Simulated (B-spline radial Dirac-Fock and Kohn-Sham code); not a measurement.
# Scattering functions of Th²⁺

System: Th²⁺, [Rn] 5f1 6d1.

Calculated with a radial finite-basis atomic code, using Dirac-Fock densities. f₀ is the Fourier transform of the spherical electron density, S the Waller-Hartree incoherent function, and s = sin θ/λ. The electron scattering factor follows from the Mott-Bethe formula f_e = 0.023934 Å⁻¹·(Z − f₀)/s².

```tsv
s (Å⁻¹)	f₀	S	f_e (Å)
0	88.000	0.000	–
0.05	86.868	1.213	29.987
0.1	83.844	4.012	14.735
0.15	79.740	7.157	10.914
0.2	75.302	10.196	8.794
0.25	70.992	13.113	7.279
0.3	67.010	15.886	6.114
0.35	63.395	18.436	5.198
0.4	60.107	20.732	4.472
0.45	57.084	22.821	3.890
0.5	54.273	24.782	3.420
0.6	49.171	28.512	2.714
0.7	44.686	32.037	2.213
0.8	40.782	35.314	1.841
0.9	37.393	38.314	1.554
1	34.426	41.014	1.330
1.1	31.786	43.409	1.151
1.2	29.403	45.533	1.007
1.4	25.250	49.200	0.791
1.6	21.844	52.404	0.637
1.8	19.165	55.324	0.523
2	17.142	58.021	0.436
2.5	14.014	63.861	0.291
3	11.980	68.323	0.207
3.5	10.124	71.570	0.156
4	8.441	73.999	0.122
5	6.113	77.492	0.080
6	4.980	79.920	0.057
```

f₀ starts at the number of electrons, 88, and has fallen to half at s ≈ 0.72 Å⁻¹. The sum of ⟨r²⟩ over the electrons is 63.39 bohr². For an ion f_e diverges as s goes to zero, because of the net charge.
